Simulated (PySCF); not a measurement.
**¹⁹F chemical shifts**

[PySCF 2.14.0 with density-fitted response routines: shielding tensors at PBE0/pcSseg-1 (GIAO); coordinates at the GFN2-xTB level; relativity neglected; single conformer; isolated molecule; fast rotation and ring inversion assumed for equivalent nuclei]

Shieldings were converted by a linear fit to measured shifts: ¹⁹F: δ = 146.13 − 0.903σ +14.6 on sp3 carbon (rms 6.0 ppm, 223 shifts, 7.0 ppm with the 5 outliers that the fit left out vs CFCl3, solution or neat liquid). A few per cent of atoms miss by over 2 rms, more outside the fitted compound classes.

Task: Give the ¹⁹F shifts of `OC1(C(F)(F)F)CC1`, `C[C@@](F)(CF)C(=O)F`, `FC[C@H]1CCN1`, `FC(F)(F)[C@@H]1CCO1`.

Result: 
```json
{"compound": "OC1(C(F)(F)F)CC1", "environment": "fluorine of a CF3 group (×3)", "δ (ppm)": "-78.1"}
{"compound": "[CH3:1][C@@:2]([F:3])([CH2:4][F:5])[C:6](=[O:7])[F:8]", "environment": "F8: fluorine bonded to C", "δ (ppm)": "16.4"}
{"compound": "[CH3:1][C@@:2]([F:3])([CH2:4][F:5])[C:6](=[O:7])[F:8]", "environment": "F3: fluorine on an sp3 carbon", "δ (ppm)": "-164.5"}
{"compound": "[CH3:1][C@@:2]([F:3])([CH2:4][F:5])[C:6](=[O:7])[F:8]", "environment": "F5: fluorine on an sp3 carbon", "δ (ppm)": "-218.5"}
{"compound": "FC[C@H]1CCN1", "environment": "fluorine on an sp3 carbon", "δ (ppm)": "-225.2"}
{"compound": "FC(F)(F)[C@@H]1CCO1", "environment": "fluorine of a CF3 group (×3)", "δ (ppm)": "-83.2"}
```

Run times: 4 timed runs behind this (PBE0/pcSseg-1 NMR shielding; inputs of 13 to 14 atoms) took 19 to 56 s of wall time each, on one thread of various Arm Neoverse and Intel Xeon processors (where recorded). Some hosts were shared with other jobs, which can slow a run.
